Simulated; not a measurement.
Results of a calculation; reference values are marked as such.
Species: Se XXVII. Configuration: [He] 2s2 2p4 (the NIST ground configuration).

Level of theory: Dirac Kohn-Sham, PW91, spin-unpolarised, spherical densities, finite nucleus; open shells fill j = l - 1/2 first; Fermi nuclear charge, rms radius 4.14 fm (a radial shooting solver on a logarithmic mesh with Libxc functionals).

Energy parts (hartree):
part                       energy
total                 -1865.03248
kinetic                1920.79864
electron-nucleus      -3966.47488
Hartree                 226.47581
exchange-correlation    -45.83204

Orbitals (lengths in bohr, moments of r in powers of bohr; <r^-3> diverges for s and p1/2):
| orbital | occ. | eigenvalue (hartree) | <1/r> | <r^-3> | small-component weight |
|---|---|---|---|---|---|
| 1s1/2 | 2 | -514.5867 | 34.61 | - | 1.52e-02 |
| 2s1/2 | 2 | -107.4974 | 8.024 | - | 3.25e-03 |
| 2p1/2 | 2 | -102.7547 | 7.968 | - | 3.21e-03 |
| 2p3/2 | 2 | -101.0519 | 7.727 | 1296 | 3.15e-03 |

The highest occupied level is 2p3/2 at -2749.8 eV. The density falls to 0.001 e/bohr^3 at r = 0.65 bohr. Summed over all electrons, <r^2> = 0.2156 bohr^2, which gives a Langevin (diamagnetic) susceptibility term of -0.171 x 10^-6 cm^3/mol. For comparison, the ionisation energy in NIST's Atomic Spectra Database is 2820 eV (semi-empirical). In exact Kohn-Sham theory the highest level is minus the ionisation energy, but local and semilocal functionals leave it too shallow, through self-interaction and a potential that decays too fast; potentials with the right tail come closer.

Beside tabulated values, note that spin-unpolarised runs miss the spin-polarisation part of the exchange energy of open shells.

Timing: the calculation behind this needed 0.06 s of wall time on one thread (processor not recorded).
